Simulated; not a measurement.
Results of a calculation; reference values are marked as such.
Eu+, 62 electrons, occupied as [Xe] 4f8 (not the ground configuration).

Code: a radial shooting solver on a logarithmic mesh with Libxc functionals. Model: non-relativistic Kohn-Sham, PBE, spin-polarised, spherical densities, point nucleus; open shells are filled with parallel spins first (spin-orbit coupling, left out, can overturn this in heavy ions); relativity is left out, which matters for an element this heavy.

Energy parts (hartree):
| part | energy |
|---|---|
| total | -10426.1847 |
| kinetic | 10423.0091 |
| electron-nucleus | -24745.7754 |
| Hartree | 4130.0176 |
| exchange-correlation | -233.4361 |

Orbitals (lengths in bohr, moments of r in powers of bohr):
| orbital | occ. | eigenvalue (hartree) | <r> |
|---|---|---|---|
| 1s up | 1 | -1673.703 | 0.02408 |
| 1s down | 1 | -1673.703 | 0.02408 |
| 2s up | 1 | -265.2754 | 0.1026 |
| 2s down | 1 | -265.2734 | 0.1026 |
| 2p up | 3 | -252.1460 | 0.08706 |
| 2p down | 3 | -252.1449 | 0.08706 |
| 3s up | 1 | -58.02255 | 0.2656 |
| 3s down | 1 | -57.93631 | 0.2653 |
| 3p up | 3 | -52.20277 | 0.2553 |
| 3p down | 3 | -52.12415 | 0.2551 |
| 3d up | 5 | -41.35931 | 0.2270 |
| 3d down | 5 | -41.30263 | 0.2267 |
| 4s up | 1 | -11.26662 | 0.6012 |
| 4s down | 1 | -11.09314 | 0.6013 |
| 4p up | 3 | -9.01295 | 0.6166 |
| 4p down | 3 | -8.83954 | 0.6166 |
| 4d up | 5 | -5.01036 | 0.6567 |
| 4d down | 5 | -4.83734 | 0.6575 |
| 5s up | 1 | -1.49591 | 1.494 |
| 5s down | 1 | -1.41124 | 1.521 |
| 5p up | 3 | -0.91862 | 1.710 |
| 5p down | 3 | -0.85324 | 1.754 |
| 4f up | 7 | -0.22751 | 0.9763 |
| 4f down | 1 | -0.08318 | 1.292 |

The highest occupied level is 4f down at -2.263 eV. Virial ratio -V/T = 2.00030. The electron density at the nucleus is 1.779e+05 e/bohr^3. Spin moment in Bohr magnetons: 6. Summed over all electrons, <r^2> = 48.23 bohr^2, which gives a Langevin (diamagnetic) susceptibility term of -38.2 x 10^-6 cm^3/mol. The spin density at the nucleus is 0.246 e/bohr^3 (1s 0.002, 2s -0.260, 3s -3.659, 4s 0.607, 5s 3.557).

Run time: the run behind this took 0.41 s of wall time on one thread (processor not recorded).
